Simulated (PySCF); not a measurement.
Input for PySCF:
```python
from pyscf import gto, scf

mol = gto.M(
    atom='''
Cl   -0.00000000   -0.00000000   -2.11796384
I     0.00000000    0.00000000    0.67934689
''',
    basis='6-311g**',
    spin=2,
    verbose=3,
)

mf = scf.UHF(mol)
mf.kernel()
mf.analyze()
```

Question: What nuclear repulsion energy does HF/6-311G** run with PySCF give?

Answer: 170.4454 Eh

Question: What is the computed <S^2> (HF/6-311G**)?

Answer: 2.018

Question: What HOMO energy does HF/6-311G** give?

Answer: -10.71 eV

Question: Predict the number of basis functions from HF/6-311G**.

Answer: 88

These values belong to triplet ICl, an excited state with a stretched bond; the molecule's ground state is a closed-shell singlet. The SCF solution isn't shown to be the lowest triplet either.
